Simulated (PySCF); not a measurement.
## Ions at one geometry of [Hf(NC)2]2+

PySCF 2.14.0, RKS PBE0, Hf def2-SVP with ECP60, N def2-SVP, C def2-SVP; non-relativistic Hamiltonian with scalar-relativistic core potentials where named; density fitting; no spin-orbit coupling; singlets restricted, open shells unrestricted. The geometry is relaxed for charge +2, singlet, vacuum:

```xyz
5

Hf    0.0000    0.0000   -0.6554
N     1.4934    0.0000    0.5480
C     2.4144    0.0000    1.3620
N    -1.4934    0.0000    0.5480
C    -2.4144    0.0000    1.3620
```

Energies count from the relaxed state; an electron taken off or put on is at rest in vacuum. Charges and spins are Mulliken's.

| state | energy (eV) | spin squared | charge on Hf1 (e) | spin on Hf1 (e) | dipole about the centre of mass (D) |
| --- | --- | --- | --- | --- | --- |
| charge +2, singlet, vacuum | 0.00 | 0.00 | 1.92 | 0.00 | 3.69 |
| charge +1, doublet, vacuum | -13.87 | 0.75 | 1.29 | 1.07 | 5.04 |

What does the state charge +3, doublet, vacuum give?

energy (eV) 21.12, spin squared 0.77, charge on Hf1 (e) 2.19, spin on Hf1 (e) -0.04, dipole about the centre of mass (D) 2.51.

With an electron taken off (doublet) the charges change, summed by element, by Hf +0.27 e, N +0.10 e, C +0.63 e. The vertical ionisation energy is 21.12 eV, against −ε(HOMO) = 19.05 eV of the relaxed state. The level lies 2.1 eV too high, as is usual for semilocal functionals and global hybrids, which keep a self-interaction error.

With an electron put on (doublet) the charges change, summed by element, by Hf -0.63 e, N -0.04 e, C -0.33 e. The vertical electron affinity is 13.87 eV, against −ε(LUMO) = 15.63 eV of the relaxed state.

Open shells may have lower solutions than those found.

Cost: 4 timed runs behind this (inputs of 5 atoms) took 1.4 to 24 s of wall time each, on 2 threads of Intel Xeon 6975P-C (Granite Rapids). The hosts were shared, so the times are rough.
